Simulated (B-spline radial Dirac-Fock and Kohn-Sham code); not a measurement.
Fm⁴⁺: M5-N45N45 lines in intermediate coupling

System: the Fm⁴⁺ ion, configuration 1s2 2s2 2p6 3s2 3p6 3d10 4s2 4p6 4d10 4f14 5s2 5p6 5d10 5f10 6s2 6p6.

The run's input, task.json:

```json
{"items": [{
  "Z": 100,
  "q": 4,
  "cfg": [[1, 0, 2], [2, 0, 2], [2, 1, 6], [3, 0, 2], [3, 1, 6], [3, 2, 10], [4, 0, 2], [4, 1, 6], [4, 2, 10], [4, 3, 14], [5, 0, 2], [5, 1, 6], [5, 2, 10], [5, 3, 10], [6, 0, 2], [6, 1, 6]],
  "A": 257,
  "rrms": 5.8852,
  "do": ["binding", "quiet", "double"]
}]}
```

Run with: `python xray_run.py task.json out`

These are calculated numbers from an atomic code on a B-spline grid; the model is Dirac-Fock ΔSCF + Breit + QED. The two-hole levels come from diagonalising the Coulomb interaction among the jj configurations; intensities are independent-particle Coulomb rates. Kinetic energies are from the vacuum level. Correlation energy is missing from these numbers. Open outer shells are spectators and are not coupled to the holes.

| kinetic energy (eV) | J | leading jj holes (weight) | leading LS term (weight) | intensity (%) |
| --- | --- | --- | --- | --- |
| 2239.9 | 0 | N4N4 (1.00) | ³P0 (0.53) | 0.2 |
| 2253.2 | 2 | N4N4 (1.00) | ³F2 (0.63) | 0.5 |
| 2314.4 | 4 | N4N5 (1.00) | ¹G4 (0.84) | 21.4 |
| 2315.3 | 1 | N4N5 (1.00) | ³P1 (1.00) | 6.4 |
| 2317.6 | 2 | N4N5 (1.00) | ³P2 (0.51) | 10.0 |
| 2322.9 | 3 | N4N5 (1.00) | ³F3 (1.00) | 10.4 |
| 2372.3 | 0 | N5N5 (1.00) | ¹S0 (0.53) | 5.6 |
| 2383.6 | 2 | N5N5 (1.00) | ¹D2 (0.49) | 18.9 |
| 2388.3 | 4 | N5N5 (1.00) | ³F4 (0.84) | 26.7 |

The strongest line, by its leading LS label ³F4, lies at 2388.3 eV. The mean weight of the leading component is 1.00 in jj and 0.71 in LS coupling, so jj labels describe these levels better.

Run: 110 s of CPU time on 1 thread of Neoverse-N1 (shared host), peak memory 0.66 GiB.
